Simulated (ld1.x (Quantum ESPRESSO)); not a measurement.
## Cutoff test, Cm (Z = 96), RRKJ

| Property | Result |
| --- | --- |
| Element | Cm (Z = 96) |
| Generator | ld1.x (Quantum ESPRESSO) 7.5 |
| Type | norm-conserving RRKJ (Kleinman–Bylander form) |
| Functional | PBE |
| Relativity | scalar-relativistic |
| Frozen core | [Xe] 4f14 5d10 5f7 |
| Valence charge | 11 |
| Reference configuration | 6s2 6p6 6d1 7s2 7p0 |
| Partial waves | 6s (bound): rc 1.25 bohr; 6p (bound): rc 2.55 bohr; 6d (bound): rc 2.20 bohr |
| Local potential | the d channel |
| Core correction | none |
| rho0 | 0.001 |

Occupied shells without a wave of their own: 7s. They enter only through the test configuration that unscreens the potential.

The pseudo-atom Hamiltonian at the reference potential is diagonalised in spherical Bessel functions j_l(qr) that vanish at 20 bohr, with q² up to the cutoff. All-electron valence levels (Ry): 6s -4.1198, 7s -0.3327, 6p -1.9073, 7p -0.0818, 6d -0.1475.

Task: How do the lowest levels (Ry) of each channel move with the cutoff, and are there ghosts?

Result:

```json
{"cutoff (Ry)": "8", "s #1": "-3.4691", "s #2": "-0.3327", "p #1": "-1.8783", "p #2": "-0.0801", "d #1": "-0.1365", "d #2": "0.0517", "f #1": "0.0956", "f #2": "0.2061", "Σ f·Δε (mRy)": "1522.8"}
{"cutoff (Ry)": "18", "s #1": "-3.9525", "s #2": "-0.3447", "p #1": "-1.9068", "p #2": "-0.0841", "d #1": "-0.1468", "d #2": "0.0508", "f #1": "0.0956", "f #2": "0.2061", "Σ f·Δε (mRy)": "350.9"}
{"cutoff (Ry)": "35", "s #1": "-4.0863", "s #2": "-0.3500", "p #1": "-1.9073", "p #2": "-0.0842", "d #1": "-0.1474", "d #2": "0.0508", "f #1": "0.0956", "f #2": "0.2061", "Σ f·Δε (mRy)": "69.1"}
{"cutoff (Ry)": "50", "s #1": "-4.1029", "s #2": "-0.3505", "p #1": "-1.9073", "p #2": "-0.0842", "d #1": "-0.1475", "d #2": "0.0508", "f #1": "0.0956", "f #2": "0.2061", "Σ f·Δε (mRy)": "34.8"}
{"cutoff (Ry)": "80", "s #1": "-4.1186", "s #2": "-0.3508", "p #1": "-1.9073", "p #2": "-0.0842", "d #1": "-0.1475", "d #2": "0.0508", "f #1": "0.0956", "f #2": "0.2061", "Σ f·Δε (mRy)": "2.8"}
{"cutoff (Ry)": "120", "s #1": "-4.1198", "s #2": "-0.3509", "p #1": "-1.9073", "p #2": "-0.0842", "d #1": "-0.1475", "d #2": "0.0508", "f #1": "0.0956", "f #2": "0.2061", "Σ f·Δε (mRy)": "0.4"}
{"cutoff (Ry)": "400", "s #1": "-4.1200", "s #2": "-0.3509", "p #1": "-1.9073", "p #2": "-0.0842", "d #1": "-0.1475", "d #2": "0.0508", "f #1": "0.0956", "f #2": "0.2061", "Σ f·Δε (mRy)": "0.0"}
```

Result: no extra level below or beside the all-electron valence levels (s, p, d, f tested); 10 mRy is reached at 70 Ry and 1 mRy at 100 Ry.

Its largest configuration-test error is -1312 meV.

The calculation behind this took 2.2 s of wall time on one thread (processor not recorded).
